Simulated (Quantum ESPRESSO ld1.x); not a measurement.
The numbers below are computed, except where a source is named.
All-electron atom: Fr17+ in [Xe] 4f14 5d2. Level of theory: non-relativistic Kohn-Sham, LDA (Slater exchange, VWN5 correlation), spin-unpolarised, spherical densities, point nucleus; relativity is left out, which matters for an element this heavy (ld1.x of Quantum ESPRESSO 7.5).

Normalised radial functions P(r) = r R(r), r in bohr:

| r | 3d | 4p | 5d |
|---|---|---|---|
| 0.001294 | 0.0001 | 0.0054 | 0.0000 |
| 0.001483 | 0.0001 | 0.0070 | 0.0000 |
| 0.001699 | 0.0002 | 0.0091 | 0.0000 |
| 0.001931 | 0.0002 | 0.0116 | 0.0001 |
| 0.002212 | 0.0004 | 0.0151 | 0.0001 |
| 0.002534 | 0.0005 | 0.0195 | 0.0001 |
| 0.002903 | 0.0008 | 0.0252 | 0.0002 |
| 0.003326 | 0.0012 | 0.0324 | 0.0003 |
| 0.003811 | 0.0018 | 0.0417 | 0.0005 |
| 0.004331 | 0.0026 | 0.0526 | 0.0007 |
| 0.004962 | 0.0038 | 0.0671 | 0.0010 |
| 0.005685 | 0.0056 | 0.0853 | 0.0015 |
| 0.006513 | 0.0082 | 0.1080 | 0.0022 |
| 0.007462 | 0.0120 | 0.1358 | 0.0032 |
| 0.008549 | 0.0175 | 0.1698 | 0.0047 |
| 0.009717 | 0.0248 | 0.2081 | 0.0066 |
| 0.01113 | 0.0359 | 0.2561 | 0.0096 |
| 0.01275 | 0.0516 | 0.3122 | 0.0137 |
| 0.01461 | 0.0736 | 0.3760 | 0.0196 |
| 0.01674 | 0.1043 | 0.4468 | 0.0277 |
| 0.01903 | 0.1436 | 0.5179 | 0.0381 |
| 0.0218 | 0.2000 | 0.5946 | 0.0529 |
| 0.02497 | 0.2756 | 0.6671 | 0.0727 |
| 0.02861 | 0.3752 | 0.7274 | 0.0986 |
| 0.03278 | 0.5038 | 0.7653 | 0.1317 |
| 0.03756 | 0.6660 | 0.7684 | 0.1729 |
| 0.04268 | 0.8523 | 0.7276 | 0.2193 |
| 0.0489 | 1.0868 | 0.6261 | 0.2761 |
| 0.05603 | 1.3554 | 0.4561 | 0.3382 |
| 0.06419 | 1.6488 | 0.2166 | 0.4011 |
| 0.07354 | 1.9502 | -0.0815 | 0.4575 |
| 0.08425 | 2.2352 | -0.4119 | 0.4971 |
| 0.09576 | 2.4609 | -0.7142 | 0.5078 |
| 0.1097 | 2.6233 | -0.9724 | 0.4783 |
| 0.1257 | 2.6761 | -1.1046 | 0.3954 |
| 0.144 | 2.5988 | -1.0569 | 0.2533 |
| 0.165 | 2.3886 | -0.8002 | 0.0564 |
| 0.1875 | 2.0860 | -0.3775 | -0.1629 |
| 0.2148 | 1.6903 | 0.2079 | -0.4013 |
| 0.2461 | 1.2691 | 0.8358 | -0.6020 |
| 0.282 | 0.8751 | 1.3866 | -0.7172 |
| 0.3231 | 0.5488 | 1.7548 | -0.7067 |
| 0.3701 | 0.3096 | 1.8805 | -0.5508 |
| 0.4207 | 0.1623 | 1.7799 | -0.2791 |
| 0.482 | 0.0719 | 1.4966 | 0.1049 |
| 0.5522 | 0.0275 | 1.1217 | 0.5238 |
| 0.6326 | 0.0089 | 0.7475 | 0.9005 |
| 0.7248 | 0.0024 | 0.4399 | 1.1640 |
| 0.8303 | 0.0005 | 0.2262 | 1.2678 |
| 0.9437 | 0.0001 | 0.1056 | 1.2125 |
| 1.081 | 0.0000 | 0.0400 | 1.0226 |
| 1.239 | 0.0000 | 0.0126 | 0.7589 |
| 1.419 | 0.0000 | 0.0032 | 0.4918 |
| 1.626 | 0.0000 | 0.0006 | 0.2747 |
| 1.863 | 0.0000 | 0.0001 | 0.1301 |
| 2.117 | 0.0000 | 0.0000 | 0.0544 |
| 2.426 | 0.0000 | 0.0000 | 0.0176 |
| 2.779 | 0.0000 | 0.0000 | 0.0045 |

3d: eigenvalue -3366.2 eV, 0 radial nodes, <r> = 0.151 bohr, 90 % of the charge inside 0.232 bohr. 4p: eigenvalue -1114.2 eV, 2 radial nodes at r = 0.0710, 0.205 bohr, <r> = 0.394 bohr, 90 % of the charge inside 0.567 bohr. 5d: eigenvalue -361.96 eV, 2 radial nodes at r = 0.171, 0.465 bohr, <r> = 0.887 bohr, 90 % of the charge inside 1.26 bohr.

Time and hardware: the calculation behind this took 1.3 s on one thread (processor not recorded).
